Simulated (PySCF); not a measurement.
## Atomic charges against the basis set

Compound: C₄H₇BO.
Bonds: C1–C2 (triple), C2–B3, B3–C4, B3–O5, O5–C6. Hydrogens: H7 on C1; H8, H9, H10 on C4; H11, H12, H13 on C6.

PBE0 throughout (PySCF), one geometry, spherical d and f functions. Geometry: PBE0-D3(BJ)/def2-SVP, one conformer, isolated molecule. The first 7 of 9 kinds of atom are listed.

Mulliken charges (e):

| basis | functions | C1 | C2 | B3 | C4 | O5 | C6 | H7 |
| --- | --- | --- | --- | --- | --- | --- | --- | --- |
| STO-3G | 37 | -0.143 | -0.153 | +0.330 | -0.337 | -0.221 | -0.125 | +0.115 |
| 6-31G | 68 | -0.303 | -0.175 | +0.629 | -0.720 | -0.525 | -0.246 | +0.267 |
| pcSseg-0 | 68 | -0.299 | -0.408 | +1.017 | -1.035 | -0.639 | -0.346 | +0.285 |
| 6-31G* | 98 | -0.293 | -0.044 | +0.396 | -0.720 | -0.385 | -0.290 | +0.233 |
| cc-pVDZ | 119 | -0.181 | +0.036 | +0.070 | -0.169 | -0.161 | +0.060 | +0.021 |
| def2-SVP | 119 | -0.162 | +0.017 | +0.014 | -0.151 | -0.224 | +0.113 | +0.048 |
| aug-cc-pVDZ | 201 | +0.593 | -0.280 | +0.606 | +0.597 | -0.594 | +0.984 | -0.507 |
| 6-311+G(2d,p) | 204 | -0.496 | +0.068 | +0.883 | -0.728 | -0.502 | -0.363 | +0.168 |
| def2-TZVP | 228 | -0.261 | -0.099 | +0.240 | -0.443 | -0.215 | -0.208 | +0.179 |
| cc-pVTZ | 278 | -0.102 | -0.182 | +0.175 | -0.362 | -0.168 | -0.107 | +0.154 |
| IGLO-III | 280 | -0.222 | -0.191 | +0.636 | -0.568 | -0.372 | -0.186 | +0.149 |
| pcSseg-2 | 314 | -0.201 | -0.131 | +0.483 | -0.148 | -0.456 | +0.174 | +0.039 |

IAO charges (e):

| basis | functions | C1 | C2 | B3 | C4 | O5 | C6 | H7 |
| --- | --- | --- | --- | --- | --- | --- | --- | --- |
| STO-3G | 37 | -0.146 | -0.167 | +0.286 | -0.525 | -0.207 | -0.247 | +0.157 |
| 6-31G | 68 | -0.190 | -0.163 | +0.355 | -0.586 | -0.335 | -0.239 | +0.203 |
| pcSseg-0 | 68 | -0.179 | -0.159 | +0.333 | -0.576 | -0.326 | -0.220 | +0.194 |
| 6-31G* | 98 | -0.186 | -0.167 | +0.378 | -0.574 | -0.350 | -0.199 | +0.197 |
| cc-pVDZ | 119 | -0.195 | -0.160 | +0.367 | -0.572 | -0.343 | -0.197 | +0.201 |
| def2-SVP | 119 | -0.187 | -0.159 | +0.361 | -0.563 | -0.341 | -0.188 | +0.195 |
| aug-cc-pVDZ | 201 | -0.202 | -0.160 | +0.374 | -0.587 | -0.354 | -0.206 | +0.206 |
| 6-311+G(2d,p) | 204 | -0.202 | -0.162 | +0.378 | -0.590 | -0.358 | -0.207 | +0.206 |
| def2-TZVP | 228 | -0.201 | -0.162 | +0.382 | -0.591 | -0.359 | -0.205 | +0.206 |
| cc-pVTZ | 278 | -0.201 | -0.163 | +0.381 | -0.592 | -0.357 | -0.206 | +0.206 |
| IGLO-III | 280 | -0.202 | -0.162 | +0.381 | -0.592 | -0.359 | -0.207 | +0.207 |
| pcSseg-2 | 314 | -0.201 | -0.162 | +0.382 | -0.591 | -0.359 | -0.206 | +0.206 |

Hirshfeld charges (e):

```json
{"basis": "STO-3G", "functions": "37", "C1": "-0.092", "C2": "-0.135", "B3": "+0.183", "C4": "-0.110", "O5": "-0.105", "C6": "+0.053", "H7": "+0.075"}
{"basis": "6-31G", "functions": "68", "C1": "-0.096", "C2": "-0.121", "B3": "+0.207", "C4": "-0.174", "O5": "-0.161", "C6": "-0.011", "H7": "+0.101"}
{"basis": "pcSseg-0", "functions": "68", "C1": "-0.086", "C2": "-0.120", "B3": "+0.203", "C4": "-0.185", "O5": "-0.145", "C6": "-0.015", "H7": "+0.098"}
{"basis": "6-31G*", "functions": "98", "C1": "-0.098", "C2": "-0.119", "B3": "+0.207", "C4": "-0.174", "O5": "-0.154", "C6": "-0.013", "H7": "+0.101"}
{"basis": "cc-pVDZ", "functions": "119", "C1": "-0.092", "C2": "-0.119", "B3": "+0.207", "C4": "-0.190", "O5": "-0.135", "C6": "-0.026", "H7": "+0.097"}
{"basis": "def2-SVP", "functions": "119", "C1": "-0.089", "C2": "-0.118", "B3": "+0.211", "C4": "-0.196", "O5": "-0.142", "C6": "-0.026", "H7": "+0.097"}
{"basis": "aug-cc-pVDZ", "functions": "201", "C1": "-0.089", "C2": "-0.117", "B3": "+0.223", "C4": "-0.202", "O5": "-0.158", "C6": "-0.036", "H7": "+0.098"}
{"basis": "6-311+G(2d,p)", "functions": "204", "C1": "-0.089", "C2": "-0.120", "B3": "+0.222", "C4": "-0.193", "O5": "-0.164", "C6": "-0.027", "H7": "+0.098"}
{"basis": "def2-TZVP", "functions": "228", "C1": "-0.090", "C2": "-0.117", "B3": "+0.222", "C4": "-0.197", "O5": "-0.158", "C6": "-0.032", "H7": "+0.098"}
{"basis": "cc-pVTZ", "functions": "278", "C1": "-0.090", "C2": "-0.116", "B3": "+0.221", "C4": "-0.199", "O5": "-0.153", "C6": "-0.034", "H7": "+0.098"}
{"basis": "IGLO-III", "functions": "280", "C1": "-0.089", "C2": "-0.117", "B3": "+0.224", "C4": "-0.201", "O5": "-0.159", "C6": "-0.036", "H7": "+0.098"}
{"basis": "pcSseg-2", "functions": "314", "C1": "-0.089", "C2": "-0.115", "B3": "+0.225", "C4": "-0.203", "O5": "-0.159", "C6": "-0.038", "H7": "+0.098"}
```

ESP-fitted charges (e):

```tsv
basis	functions	C1	C2	B3	C4	O5	C6	H7
STO-3G	37	-0.210	-0.237	+0.627	-0.741	-0.239	-0.214	+0.190
6-31G	68	-0.291	-0.274	+0.838	-0.816	-0.520	-0.011	+0.276
pcSseg-0	68	-0.277	-0.326	+0.927	-0.955	-0.508	-0.120	+0.281
6-31G*	98	-0.292	-0.268	+0.754	-0.803	-0.384	-0.121	+0.278
cc-pVDZ	119	-0.294	-0.260	+0.696	-0.724	-0.362	-0.089	+0.277
def2-SVP	119	-0.291	-0.267	+0.732	-0.744	-0.403	-0.044	+0.276
aug-cc-pVDZ	201	-0.329	-0.252	+0.774	-0.839	-0.356	-0.198	+0.293
6-311+G(2d,p)	204	-0.335	-0.259	+0.788	-0.857	-0.367	-0.207	+0.300
def2-TZVP	228	-0.330	-0.259	+0.784	-0.850	-0.363	-0.196	+0.296
cc-pVTZ	278	-0.323	-0.260	+0.769	-0.826	-0.360	-0.184	+0.293
IGLO-III	280	-0.327	-0.258	+0.776	-0.834	-0.363	-0.190	+0.294
pcSseg-2	314	-0.327	-0.262	+0.796	-0.850	-0.372	-0.189	+0.295
```

Q: Which scheme is steadiest as the basis changes?

A: Largest range over the bases for any column: Hirshfeld 0.09 e, IAO 0.15 e, ESP-fitted 0.30 e, Mulliken 1.63 e. Hirshfeld charges move least and Mulliken charges most, counted in e. Without the minimal STO-3G basis the ranges are Hirshfeld 0.03, IAO 0.05, ESP-fitted 0.23, Mulliken 1.63 e.

Q: How much do the charges still move between the two largest bases, IGLO-III and pcSseg-2?

A: At most, over all atoms: Mulliken 0.420 e, IAO 0.002 e, Hirshfeld 0.002 e, ESP-fitted 0.020 e.

Q: What do the same runs give for the total energy, the frontier levels and the dipole moment?

A: 
| basis | energy (Eh) | HOMO (eV) | LUMO (eV) | μ (D) |
| --- | --- | --- | --- | --- |
| STO-3G | -253.1859 | -5.84 | 2.39 | 1.45 |
| 6-31G | -256.3197 | -7.86 | -0.50 | 1.72 |
| pcSseg-0 | -255.8259 | -8.17 | -0.70 | 1.99 |
| 6-31G* | -256.3821 | -7.71 | -0.45 | 1.40 |
| cc-pVDZ | -256.4026 | -7.87 | -0.63 | 1.29 |
| def2-SVP | -256.2030 | -7.97 | -0.70 | 1.41 |
| aug-cc-pVDZ | -256.4164 | -8.05 | -0.90 | 1.27 |
| 6-311+G(2d,p) | -256.4647 | -8.07 | -0.91 | 1.31 |
| def2-TZVP | -256.4858 | -8.04 | -0.85 | 1.30 |
| cc-pVTZ | -256.4800 | -8.02 | -0.81 | 1.29 |
| IGLO-III | -256.4924 | -8.06 | -0.90 | 1.29 |
| pcSseg-2 | -256.4875 | -8.07 | -0.90 | 1.32 |

The dipole is fixed by the density alone, so its range of 0.72 D shows that the density itself changes with the basis, not only its division among atoms.

Run times: 12 timed runs behind this (inputs of 13 atoms) needed 3.2 to 81 s of wall time each (median 22 s), on one thread of Arm Neoverse V1. For example: PBE0/STO-3G NMR shielding, 3.2 s; PBE0/6-31G NMR shielding, 5.9 s; PBE0/def2-SVP NMR shielding, 10 s; PBE0/6-311+G(2d,p) NMR shielding, 32 s; PBE0/IGLO-III NMR shielding, 54 s; PBE0/pcSseg-2 NMR shielding, 81 s. Each time covers all that its run computed. The hosts were shared, so the times are rough.
